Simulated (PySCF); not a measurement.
# Ra(HCOO)2 at several levels of theory

Computed with PySCF 2.14.0 (density fitting, no spin-orbit coupling) at the geometry relaxed with TPSS:

```xyz
9
Ra(HCOO)2 (singlet)
Ra    0.0000    0.0000    0.0000
O     0.7980    0.7980    2.4640
O    -0.7980   -0.7980    2.4640
C     0.0000    0.0000    3.0533
H     0.0000    0.0000    4.1732
O     0.7980   -0.7980   -2.4640
O    -0.7980    0.7980   -2.4640
C     0.0000    0.0000   -3.0533
H     0.0000    0.0000   -4.1732
```

```csv
level,basis,state,HOMO (eV),gap (eV),charge on Ra1 (e),dipole about the centre of mass (D),largest force component (eV/Å)
TPSS,"Ra CRENBL with ECP78, O def2-SVP, C def2-SVP, H def2-SVP",singlet,-5.71,3.94,1.19,0.00,0.01
PBE0,the same,singlet,-7.18,5.82,1.26,0.00,0.82
BP86,the same,singlet,-5.70,3.91,1.16,0.00,0.27
BLYP,the same,singlet,-5.47,3.49,1.12,0.00,0.25
TPSS,"Ra CRENBL with ECP78, O def2-TZVP, C def2-TZVP, H def2-TZVP",singlet,-5.90,4.12,1.46,0.00,0.34
TPSS,"Ra cc-pVDZ-X2C, O x2c-SVPall, C x2c-SVPall, H x2c-SVPall",singlet,-5.77,3.85,1.07,0.00,0.08
```

Charges are Mulliken's, which hang on the basis. The relaxation used the grid (50, 194), these runs (75, 302) or, all-electron (x2c bases, spin-free X2C Hamiltonian), (99, 590).

Q: What does CAM-B3LYP with Ra CRENBL with ECP78, O def2-SVP, C def2-SVP, H def2-SVP give here?

A: state singlet, HOMO (eV) -8.54, gap (eV) 7.77, charge on Ra1 (e) 1.24, dipole about the centre of mass (D) 0.00, largest force component (eV/Å) 0.76. Time: 6.6 s on 4 threads of Arm Neoverse V1 (shared host), from an already converged density.

In the first row's basis the gap widens with exact exchange: 3.5 to 3.9 eV for BLYP, BP86, TPSS (none); 5.8 eV for PBE0 (a fixed share); 7.8 eV for CAM-B3LYP (rising or full at long range).

No frequency check is given that shows the relaxed geometry to be a minimum.
